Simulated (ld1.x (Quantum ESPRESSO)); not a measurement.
## Building the TM potential for Ge (LDA (PZ), scalar-relativistic).

ld1.x (Quantum ESPRESSO) 7.5 was run on this input:

```
&input
   title='Ge', zed=32., rel=1, dft='PZ', iswitch=3,
   config='[Ar] 3d10 4s1 4p0',
   nld=2, rlderiv=1.65, eminld=-5.0, emaxld=5.0, deld=0.02
 /
 &inputp
   pseudotype=2, tm=.true., lloc=-2, rcloc=1.35,
   nlcc=.true., new_core_ps=.true., rcore=0.90,
   file_pseudopw='Ge.UPF', file_wfcaegen='ae.wfc', file_wfcncgen='nc.wfc', file_beta='beta', file_chi='chi'
 /
2
4S  1  0   1.00   0.00  1.50  1.50  0.0
4P  2  1   0.00   0.00  1.45  1.45  0.0
 &test
   configts(1)='4s1 4p0'
 /
```

Command:

```bash
ld1.x < Ge.in > Ge.out
```

The program printed (shortened: banner, matrices, multipoles, cross overlaps and the repeated all-electron block are left out):

```
Program LD1 v.7.5
     --------------------------- All-electron run ----------------------------

     Ge
     scalar relativistic calculation

     atomic number is 32.00
     dft =PZ   lsd =0 sic =0 latt =0  beta=0.20 tr2=1.0E-14
     Exchange-correlation= PZ
                           (   1   1   0   0   0   0   0)
     mesh =1207 r(mesh) = 100.41023 a.u. xmin = -7.00 dx = 0.01250
     1 Ry =  13.60569312 eV, c = 137.03599908

     n l     nl                  e(Ry)          e(Ha)          e(eV)
     1 0     1S 1( 2.00)      -806.7187      -403.3593    -10975.9670
     2 0     2S 1( 2.00)      -103.1661       -51.5831     -1403.6469
     2 1     2P 1( 6.00)       -90.5739       -45.2869     -1232.3202
     3 0     3S 1( 2.00)       -14.8391        -7.4195      -201.8959
     3 1     3P 1( 6.00)       -10.9898        -5.4949      -149.5235
     3 2     3D 1(10.00)        -4.6653        -2.3327       -63.4750
     4 0     4S 1( 1.00)        -3.0061        -1.5030       -40.9000
     4 1     4P 1( 0.00)        -2.2360        -1.1180       -30.4224

     final scf error:  8.2E-15 reached in  22 iterations

     Etot =   -4187.487630 Ry,   -2093.743815 Ha,  -56973.671651 eV

     Ekin =    4261.922695 Ry,    2130.961347 Ha,   57986.412301 eV
     Encl =  -10026.250033 Ry,   -5013.125017 Ha, -136414.081127 eV
     Eh   =    1728.144869 Ry,     864.072435 Ha,   23512.608764 eV
     Exc  =    -151.305161 Ry,     -75.652580 Ha,   -2058.611588 eV

     normalization and overlap integrals

     s(1S/1S) =  1.000000  <r> =   0.0471  <r2> =    0.0030  r(max) =   0.0309
     s(2S/2S) =  1.000000  <r> =   0.2104  <r2> =    0.0522  r(max) =   0.1754
     s(2P/2P) =  1.000000  <r> =   0.1839  <r2> =    0.0414  r(max) =   0.1418
     s(3S/3S) =  1.000000  <r> =   0.6252  <r2> =    0.4510  r(max) =   0.5402
     s(3P/3P) =  1.000000  <r> =   0.6471  <r2> =    0.4930  r(max) =   0.5402
     s(3D/3D) =  1.000000  <r> =   0.7251  <r2> =    0.6673  r(max) =   0.5012
     s(4S/4S) =  1.000000  <r> =   1.8385  <r2> =    3.8232  r(max) =   1.6230
     s(4P/4P) =  1.000000  <r> =   2.1274  <r2> =    5.1419  r(max) =   1.8622

     ------------------------ End of All-electron run ------------------------

     --------------------- Generating NC pseudopotential ---------------------

      Generating local potential from pseudized AE potential:
      Matching radius rcloc =   1.3500
      Enforcing V''(0)=0 (lloc=-2)

      Local pseudo, rcloc= 1.362 Estimated cut-off energy=    16.60 Ry

      Computing core charge for nlcc:

       r > 0.90 : true rho core
      Core charge pseudized with two Bessel functions
      Integrated core pseudo-charge :  19.29

      Wfc   4S  rcut= 1.506  Using Troullier-Martins method

      Wfc   4P  rcut= 1.432  Using Troullier-Martins method

     ------------------- End of pseudopotential generation -------------------

     Computing logarithmic derivative in   1.65373
     Computing logarithmic derivative in   1.65373
     Computing the partial wave expansion
     R is outside the sphere for l=    0 j= 0.00
     R is outside the sphere for l=    1 j= 0.00

     ---------------------- Testing the pseudopotential ----------------------

     Ge
     scalar relativistic calculation

     atomic number is 32.00   valence charge is  4.00
     dft =PZ   lsd =0 sic =0 latt =0  beta=0.20 tr2=1.0E-14
     mesh =1207 r(mesh) = 100.41023 xmin = -7.00 dx = 0.01250

     n l     nl             e AE (Ry)        e PS (Ry)    De AE-PS (Ry)
     1 0     4S   1( 1.00)       -3.00609       -3.00610        0.00001
     2 1     4P   1( 0.00)       -2.23600       -2.23599       -0.00001

     eps = 5.5E-16  iter =  3

     Etot =   -4187.487630 Ry,   -2093.743815 Ha,  -56973.671651 eV
     Etotps =   -55.290056 Ry,     -27.645028 Ha,    -752.259538 eV

     Ekin =       0.803363 Ry,       0.401682 Ha,      10.930311 eV
     Encl =      -4.825949 Ry,      -2.412975 Ha,     -65.660384 eV
     Ehrt =       0.487034 Ry,       0.243517 Ha,       6.626434 eV
     Ecxc =     -52.683191 Ry,     -26.341596 Ha,    -716.791330 eV
     (Ecc =     -51.849303 Ry,     -25.924651 Ha,    -705.445705 eV)
     Epseu=       0.928687 Ry,       0.464344 Ha,      12.635431 eV

     ---------------------- End of pseudopotential test ----------------------
```

Generation and configuration tests took about 3.1 s on one core of a shared server CPU.
